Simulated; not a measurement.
Cost and result for the atomization energy of C2H4AlNO (9 atoms, 9 bonds).

Cartesian coordinates in Å:
```
N -1.614 0.379 0.087
C -0.300 0.092 -0.030
C 0.483 -0.834 0.624
Al 1.785 -0.148 -0.509
O 0.350 0.825 -0.977
H -2.128 0.016 0.868
H -1.948 1.216 -0.357
H 0.130 -1.497 1.397
H 3.241 -0.047 -1.103
```

The species carries charge 0 and has multiplicity 1. The structure was optimised at the PBE0-D4/def2-TZVP level. It is one conformer, not always the lowest. Program: an electronic-structure code. All runs use 2 threads of an Arm Neoverse V1 on a shared host. Times are those of one run each, without the atoms' runs, and a repeat can differ threefold. Electronic energies, without spin–orbit coupling; frozen cores. CCSD(T)/CBS adds CCSD(T) − MP2 in def2-TZVPP to the MP2 limit, and its time is that of the two runs behind it. T1 = 0.014. B3LYP takes the VWN-RPA correlation (the form of Gaussian; ORCA's B3LYP/G).

CCSD(T)/CBS is a level of theory with its own doubt, some kJ/mol a heavy atom from the limit and from the frozen cores, so smaller differences don't rank the functionals.

| level | functions | wall time | atomization (kcal/mol) | difference from CCSD(T)/CBS | per bond |
| --- | --- | --- | --- | --- | --- |
| BLYP-D4/def2-TZVPP | 222 | 3.2 s | 847.5 | 5.3 | 0.6 |
| PBE0-D4/def2-TZVPP | 222 | 3.8 s | 848.9 | 6.7 | 0.7 |
| CCSD(T)/def2-SVP | 94 | 4.6 s | 789.1 | -53.1 | -5.9 |
| B3LYP-D4/def2-TZVPP (with forces) | 222 | 6 s | 843.0 | 0.8 | 0.1 |
| r2SCAN-D4/def2-TZVPP (with forces) | 222 | 7.5 s | 849.1 | 6.9 | 0.8 |
| r2SCANh-D4/def2-TZVPP | 222 | 7.5 s | 840.9 | -1.3 | -0.1 |
| B2PLYP/def2-TZVPP | 222 | 8 s | 835.0 | -7.2 | -0.8 |
| PBE-QIDH/def2-TZVPP | 222 | 8 s | 838.8 | -3.4 | -0.4 |
| ωB97X-V/def2-TZVPP | 222 | 12 s | 847.3 | 5.1 | 0.6 |
| B97M-V/def2-TZVPP | 222 | 12 s | 850.0 | 7.8 | 0.9 |
| MP2/def2-QZVPP | 418 | 27 s | 856.9 | 14.7 | 1.6 |
| CCSD(T)/def2-TZVPP | 222 | 2 min | 814.9 | -27.3 | -3.0 |
| CCSD(T)/CBS(def2) | – | 2.5 min | 842.2 | 0.0 | 0.0 |

The D4 term adds +6.8 kcal/mol with B3LYP and +3.5 kcal/mol with PBE0; it sums over pairs of atoms, weighted by their polarisabilities, and B3LYP, whose exchange is more repulsive, gets the larger term. At CCSD(T), def2-SVP lies −53.1 kcal/mol from the extrapolated value and def2-TZVPP −27.3 kcal/mol: correlation converges slowly with the basis, and small sets miss more of it in the bonded molecule than in its fragments. From PBE to PBE0 (25 % exact exchange), in def2-TZVPP and without D4, the atomization energy moves by −23.4 kcal/mol: exact exchange takes away binding that semilocal exchange gives to molecules.
